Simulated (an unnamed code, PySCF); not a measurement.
Stretching the N5–H6 bond in H6InN (SMILES N.[InH3]) (multiplicity 1 held, fragments rigid). Energies count from the point at 1.014 Å.
Geometry at that point (charge 0, multiplicity 1):
```xyz
8

In    -0.320    -0.050     0.236
H      0.540    -0.803     1.550
H     -0.724     1.640     0.353
H     -1.211    -1.054    -0.872
N      1.619     0.251    -1.196
H      1.356     0.696    -2.069
H      2.048    -0.642    -1.414
H      2.315     0.833    -0.743
```

R- and RO- levels are restricted; in cc, def2 and unpolarised 6-31G sets they are followed outwards from rest. Unrestricted levels (U-) break spin symmetry where that is lower. Levels need not reach the same state.

Frozen-core correlation. Filled d and f shells under p-block atoms count as core. Rows in LANL2DZ carry no dispersion term and start afresh at each structure. LANL2DZ brings its own core potentials from Na on.

The values were computed with the unnamed code (Gaussian basis) for Hartree–Fock, density functionals and correlated methods; PySCF for LANL2DZ rows.  In def2 rows elements past Kr take small-core potentials, without spin–orbit coupling.

Problem. One of these levels gives 394.9 kJ/mol for the energy at R = 3.245 Å. Name it.
A. R-r2SCAN/def2-TZVPP
B. U-r2SCAN/def2-TZVPP
C. R-CCSD/def2-TZVPP
D. U-HF/LANL2DZ

Solution. D, U-HF/LANL2DZ. The others give 646.2 (R-r2SCAN/def2-TZVPP), 488.6 (U-r2SCAN/def2-TZVPP), 568.9 (R-CCSD/def2-TZVPP). With the bond this far stretched, CCSD on a closed-shell reference ends too high, which is a failure of the method and not the bond's true energy.

Doubts at one or more of the structures used: a spin-contaminated determinant (U-HF/LANL2DZ, U-r2SCAN/def2-TZVPP); a restricted determinant that unrestricted orbitals would lower (R-r2SCAN/def2-TZVPP, R-CCSD/def2-TZVPP); other coupled-cluster roots lie near (R-CCSD/def2-TZVPP).

The unnamed code is a program for electronic structure.
